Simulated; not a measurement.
Consider the formal exchange of groups at the Si–C bond: `C#C[SiH2][GeH3]` + `[SiH3][SiH2][GeH3]` → `[GeH3][SiH2][SiH2][SiH2][GeH3]` + `C#C`.

Calculated with an electronic-structure code (gas phase, PBE0-D4/def2-TZVP geometries, no zero-point term in ΔE). CBS: MP2 limit from def2 TZ/QZ plus the TZ coupled-cluster correction, frozen cores. This one scheme is used for every species. Functionals use def2-TZVPP. For Ge outer-core shells are correlated without core-valence functions, which leaves a few kJ/mol of doubt a bond. Scalar relativity is left out up to krypton. One conformer a species, not always the lowest.

`C#C[SiH2][GeH3]`:

```xyz
10

C     0.819   -1.114    2.359
C     0.430   -0.276    1.583
Si   -0.155    0.942    0.359
Ge   -0.367   -0.131   -1.754
H     1.162   -1.849    3.050
H    -1.466    1.481    0.803
H     0.822    2.057    0.281
H     0.990   -0.696   -2.201
H    -1.378   -1.285   -1.665
H    -0.857    0.870   -2.815
```

`[SiH3][SiH2][GeH3]`:

```xyz
11

Si   -0.626    0.648   -1.751
Si    0.543    0.782    0.268
Ge    0.229   -1.204    1.540
H    -0.444    1.880   -2.565
H    -2.077    0.465   -1.479
H    -0.140   -0.519   -2.535
H     0.061    1.952    1.055
H     1.996    0.970    0.000
H     0.732   -2.425    0.751
H    -1.265   -1.410    1.843
H     0.991   -1.139    2.874
```

`[GeH3][SiH2][SiH2][SiH2][GeH3]`:

Cartesian coordinates in Å:
```
Ge 0.923 -2.282 -0.996
Si 1.937 -0.366 -0.014
Si 0.624 0.397 1.763
Si -1.582 0.586 1.013
Ge -1.636 1.834 -1.014
H 1.784 -2.847 -2.138
H 0.730 -3.384 0.060
H -0.458 -1.915 -1.564
H 2.033 0.708 -1.043
H 3.315 -0.703 0.439
H 0.707 -0.568 2.896
H 1.108 1.724 2.237
H -2.444 1.245 2.032
H -2.124 -0.777 0.752
H -1.016 3.226 -0.801
H -3.076 2.013 -1.521
H -0.824 1.109 -2.101
```

`C#C`:

```xyz
4

C    -0.479   -0.097    0.345
C     0.479    0.097   -0.345
H    -1.332   -0.271    0.959
H     1.332    0.271   -0.959
```

| species | B97M-V energy (Eh) |
| --- | --- |
| `C#C[SiH2][GeH3]` | -2445.83118 |
| `[SiH3][SiH2][GeH3]` | -2660.27275 |
| `[GeH3][SiH2][SiH2][SiH2][GeH3]` | -5028.73773 |
| `C#C` | -77.35942 |

Question: Work out ΔE.

Answer: ΔE = (-5028.73773) + (-77.35942) − (-2445.83118) − (-2660.27275) = 0.00678 Eh = +17.8 kJ/mol. CCSD(T)/CBS gives +16.5 kJ/mol.

Largest T1 diagnostic among the species: 0.013.

In def2-TZVPP, CCSD(T) changes the Hartree–Fock value by −25.7 kJ/mol (the triples alone add −3.2 kJ/mol) and MP2 changes it by −20.9 kJ/mol. The D4 term adds −15.3 kJ/mol with B3LYP and −9.2 kJ/mol with PBE0; it sums over pairs of atoms, weighted by their polarisabilities, and B3LYP, whose exchange is more repulsive, gets the larger term. Leaving LDA and LC-ωPBE aside and taking each functional with its dispersion term where it has one, the values, not all of them listed here, spread over 22.6 kJ/mol, from PBE-D4 to B2PLYP. LDA lies −7.5 kJ/mol from PBE without D4.

B3LYP here is the variant with VWN-RPA as its local correlation; programs differ in this.

Wall-clock times of runs on species here (4 to 17 atoms): LC-wPBE/def2-TZVPP single point (2 runs), 2.2 to 2.4 s each on 4 threads; PBE-D4/def2-TZVPP single point (4 runs), 0.4 to 3.7 s each on 2 to 4 threads, plus one NVIDIA H100 GPU for one of the runs; PBE0-D4/def2-TZVPP single point (4 runs), 0.4 to 5.5 s each on 2 to 4 threads, plus one NVIDIA H100 GPU for one of the runs; PBE0-D4/def2-TZVP relaxation (4 runs), 2.4 to 28 s each on 2 to 4 threads, plus one NVIDIA H100 GPU for one of the runs; CCSD(T)/def2-TZVPP single point (4 runs), 1.1 s to 3.1 min each on 2 to 4 threads, plus one NVIDIA H100 GPU for one of the runs; PBE0-D4/def2-TZVP vibrational analysis (3 runs), 6 s to 2 min each on 2 to 4 threads. They ran on Arm Neoverse N1 or Arm Neoverse V2 (where recorded). Some hosts and some GPUs were shared with other jobs. The program was a development build.
